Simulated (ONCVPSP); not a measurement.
# Configuration tests for gallium (ONCV)

```json
{
 "Element": "gallium",
 "Generator": "ONCVPSP 4.0.1",
 "Type": "optimised norm-conserving Vanderbilt (ONCV)",
 "Functional": "PBE",
 "Relativity": "scalar-relativistic",
 "Frozen core": "[Ne]",
 "Valence charge": "21",
 "Reference configuration": "3s2 3p6 3d10 (charge +3)",
 "Partial waves": "3s: rc 1.05 bohr, ncon 4, nbas 8, qcut 11.5 1/bohr, 2 projectors, debl 2.5 Ha; 3p: rc 1.05 bohr, ncon 4, nbas 7, qcut 13.9 1/bohr, 2 projectors, debl 1.8 Ha; 3d: rc 0.85 bohr, ncon 3, nbas 8, qcut 20 1/bohr, local",
 "Local potential": "the d channel",
 "Core correction": "Teter function fitted to the true core (icmod 2), fcfact 0.5"
}
```

In the s channel the program set the typed energies aside and used -6.680, 0.250 Ha. In the p channel the program set the typed energies aside and used -4.869, 0.250 Ha.

Energies are relative to the spin-unpolarised reference configuration 3s2 3p6 3d10; without spin polarisation the order of configurations can differ from experiment. Not all tests gave a result: 1 of 4 tests not solved or not reliable.

```
valence configuration  charge  ΔE all-electron (eV)  error AE − PS (meV)
     3s2 3p6 3d10 4s2      +1               -52.400                 +5.8
     3s2 3p6 3d10 4s1      +2               -31.272                 +3.0
 3s2 3p5 3d10 4s2 4p1      +1                50.116                  -43
```

Levels in the configuration 3s2 3p6 3d10 4s1:

```json
{"level": "3s", "all-electron (eV)": "-168.459", "pseudo (eV)": "-168.458"}
{"level": "3p", "all-electron (eV)": "-119.196", "pseudo (eV)": "-119.205"}
{"level": "3d", "all-electron (eV)": "-39.358", "pseudo (eV)": "-39.351"}
{"level": "4s", "all-electron (eV)": "-26.070", "pseudo (eV)": "-26.070"}
```

Time and hardware: the ONCVPSP run behind this took 3.6 s (wall time) on one thread (processor not recorded).
